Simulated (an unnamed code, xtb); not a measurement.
# Ranking isomers of CH3BF2Se

3 gas-phase structures of CH3BF2Se, from a drawn sample of its isomers (lower ones may exist). Each was relaxed with GFN2-xTB; where two conformers were screened, the lower at r2SCAN-D4/def2-SVP is listed:

A. `C[Se]B(F)F`, a singlet
B. `FB(F)C[SeH]`, a singlet
C. `CB(F)[Se]F`, a singlet

Question: Make a reasoned guess at their ranking by r2SCAN-D4/def2-SVP single-point energy.

Answer: Calculated order at r2SCAN-D4/def2-SVP: A (0.0), B (10.7), C (52.3) kcal/mol.

Energies above the lowest of each column, in kcal/mol; the last columns are at PBE0-D4/def2-SVP geometries and were run for some of them only (a dash: not run or not comparable):

```
structure  GFN2-xTB  HF/STO-3G  r2SCAN-D4/def2-SVP  PBE0-D4/def2-SVP  CCSD(T)/def2-SVP + ΔMP2/def2-TZVPP
        A       0.0        0.0                 0.0               0.0                                 0.0
        B      15.3       18.9                10.7              10.3                                10.4
        C      25.2       59.6                52.3                 –                                   –
```

Every level run on A puts it lowest or level with the lowest. Flexible structures stand in one conformer each, not always the lowest. Frequencies (PBE0-D4/def2-SVP) were run for A, B alone. ΔMP2 is the change of the MP2 energy from the smaller to the larger basis.

Programs: unnamed code, xtb 6.7.1.

Wall time of the runs with 8 atoms in the input: unnamed code (14 runs), 0.18 to 72 s each. They ran on 2 threads of Arm Neoverse V2. The hosts were shared, so the times are rough. The unnamed code was a development build.
